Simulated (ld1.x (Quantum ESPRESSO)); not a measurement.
Transferability test, ultrasoft potential for oxygen

```json
{
 "Element": "O (Z = 8)",
 "Generator": "ld1.x (Quantum ESPRESSO) 7.5",
 "Type": "ultrasoft",
 "Functional": "PBEsol",
 "Relativity": "scalar-relativistic",
 "Frozen core": "[He]",
 "Valence charge": "6",
 "Reference configuration": "2s2 2p4",
 "Partial waves": "2s (bound): rcut 0.60, rcutus 0.65 bohr; 2s channel at -0.1 Ry: rcut 0.60, rcutus 0.65 bohr; 2p (bound): rcut 1.60, rcutus 2.15 bohr; 2p channel at 0.75 Ry: rcut 1.60, rcutus 2.15 bohr; 3d channel at -0.1 Ry: rcut 1.45, rcutus 1.65 bohr",
 "Local potential": "all-electron potential smoothed inside 1.15 bohr (lloc = -1)",
 "Core correction": "none",
 "Augmentation charge": "built from norm-conserving waves at rcut, not smoothed further"
}
```

Energies are relative to the spin-unpolarised reference configuration 2s2 2p4; without spin polarisation the order of configurations can differ from experiment. Not all tests gave a result: test run stopped at test 7 of 7 (negative rho), 3 before it not solved. Left out of the table: 2s2 2p3 (solver errors, printed error -228 eV); 2s1 2p4 (solver errors, printed error -240 eV); 2s2 2p4.3 (solver errors, printed error -382 eV). The frozen-core shift is the all-electron ΔE with the core orbitals held at their reference shape minus the fully relaxed ΔE.

Its overlap operator is not positive definite in a basis up to 400 Ry (lowest eigenvalue p -0.24), so the file is unfit for use: the generalised eigenproblem breaks down once the basis is large enough, and its test numbers describe a broken file.

```csv
valence configuration,charge,ΔE all-electron (eV),error AE − PS (meV),frozen-core shift (meV)
2s2 2p2,+2,49.837,-1376,+1.4
2s2 2p1,+3,103.544,-953,+7.6
2s1 2p5,0,14.855,+18,+0.4
```

The ghost test of this file was not conclusive.

Timing: the calculation behind this took 6.5 s (wall time) on one thread (processor not recorded).
